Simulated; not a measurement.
All-electron atom: the radon ion Rn10+ in [Xe] 4f14 5d8.

Method: scalar-relativistic Kohn-Sham, SCAN, spin-polarised, spherical densities, finite nucleus; open shells are filled with parallel spins first (spin-orbit coupling, left out, can overturn this in heavy ions); meta-GGA in the generalised Kohn-Sham scheme; Fermi nuclear charge, rms radius 5.6915 fm; computed with a radial shooting solver on a logarithmic mesh with Libxc functionals.

Energy parts (eV):
part                       energy
total                  -640111.95
kinetic                 733628.36
electron-nucleus      -1593909.42
Hartree                 231482.87
exchange-correlation    -11313.76

Orbitals (lengths in bohr, moments of r in powers of bohr):
orbital  occ.  eigenvalue (eV)  <1/r>
1s up       1        -98820.99  109.2
1s down     1        -98820.98  109.2
2s up       1        -18155.27  25.73
2s down     1        -18155.04  25.73
2p up       3        -15419.24  22.18
2p down     3        -15418.99  22.18
3s up       1        -4583.180  9.529
3s down     1        -4583.064  9.529
3p up       3        -3805.665  8.512
3p down     3        -3805.519  8.512
3d up       5        -3057.899  7.946
3d down     5        -3057.652  7.946
4s up       1        -1216.324  4.124
4s down     1        -1215.895  4.123
4p up       3        -960.4910  3.686
4p down     3        -960.1109  3.685
4d up       5        -677.9951  3.323
4d down     5        -677.5546  3.323
4f up       7        -371.2834  2.958
4f down     7        -370.7693  2.960
5s up       1        -354.4507  1.799
5s down     1        -352.0082  1.805
5p up       3        -278.3804  1.573
5p down     3        -275.6451  1.577
5d up       5        -190.6165  1.312
5d down     3        -187.9101  1.311

The highest occupied level is 5d down at -187.91 eV. The spin density at the nucleus is -23.67 e/bohr^3 (1s -1.00, 2s -1.14, 3s -0.20, 4s 9.83, 5s -31.15). The electron density at the nucleus is 4.091e+06 e/bohr^3 (large components only). Summed over all electrons, <r^2> = 21.54 bohr^2, which gives a Langevin (diamagnetic) susceptibility term of -17.1 x 10^-6 cm^3/mol. Spin moment in Bohr magnetons: 2. For comparison, the ionisation energy in NIST's Atomic Spectra Database is 195 eV (theoretical). In exact Kohn-Sham theory the highest level is minus the ionisation energy, but local and semilocal functionals leave it too shallow, through self-interaction and a potential that decays too fast; potentials with the right tail come closer.

Empty levels of this run are not shown, since the potential may be unsettled where no density lies.

Cost: the run behind this took 0.27 s on one thread (processor not recorded).
